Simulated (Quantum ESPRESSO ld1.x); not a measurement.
Fr XX, 68 electrons, occupied as [Xe] 4f14 (the NIST ground configuration).

Method: non-relativistic Kohn-Sham, LDA (Slater exchange, VWN5 correlation), spin-unpolarised, spherical densities, point nucleus; relativity is left out, which matters for an element this heavy; computed with ld1.x of Quantum ESPRESSO 7.5.

Energy parts (Ry):
part                        energy
total                  -44690.9530
kinetic                 44679.0522
electron-nucleus      -104106.1370
Hartree                 15481.9359
exchange-correlation     -745.8042

Orbitals (lengths in bohr, moments of r in powers of bohr; r(max) is where P^2 peaks; r(90%) holds 90 % of the orbital's charge):
| orbital | occ. | eigenvalue (Ry) | <1/r> | r(90%) | r(max) | <r^4> |
|---|---|---|---|---|---|---|
| 1s | 2 | -6597.1320 | 86.40 | 0.0309 | 0.012 | 4.115e-07 |
| 2s | 2 | -1153.9539 | 20.44 | 0.112 | 0.063 | 0.00006499 |
| 2p | 6 | -1115.3818 | 20.48 | 0.0992 | 0.049 | 0.00004040 |
| 3s | 2 | -305.7772 | 8.002 | 0.266 | 0.170 | 0.002130 |
| 3p | 6 | -287.1110 | 7.967 | 0.258 | 0.160 | 0.001858 |
| 3d | 10 | -252.1915 | 7.913 | 0.232 | 0.125 | 0.001201 |
| 4s | 2 | -94.8713 | 3.590 | 0.559 | 0.373 | 0.04265 |
| 4p | 6 | -86.4423 | 3.513 | 0.566 | 0.370 | 0.04433 |
| 4d | 10 | -70.7733 | 3.358 | 0.578 | 0.358 | 0.04734 |
| 4f | 14 | -49.2321 | 3.106 | 0.593 | 0.308 | 0.05171 |
| 5s | 2 | -39.7298 | 1.735 | 1.09 | 0.760 | 0.6317 |
| 5p | 6 | -36.3692 | 1.667 | 1.13 | 0.779 | 0.7277 |

The highest occupied level is 5p at -494.83 eV. Virial ratio -V/T = 2.00027. The density falls to 0.001 e/bohr^3 at r = 1.80 bohr. For comparison, the ionisation energy in NIST's Atomic Spectra Database is 530 eV (theoretical). In exact Kohn-Sham theory the highest level is minus the ionisation energy, but local and semilocal functionals leave it too shallow, through self-interaction and a potential that decays too fast; potentials with the right tail come closer. Summed over all electrons, <r^2> = 11.87 bohr^2, which gives a Langevin (diamagnetic) susceptibility term of -9.4 x 10^-6 cm^3/mol.

The run behind this needed 1.1 s (wall time) on one thread (processor not recorded).
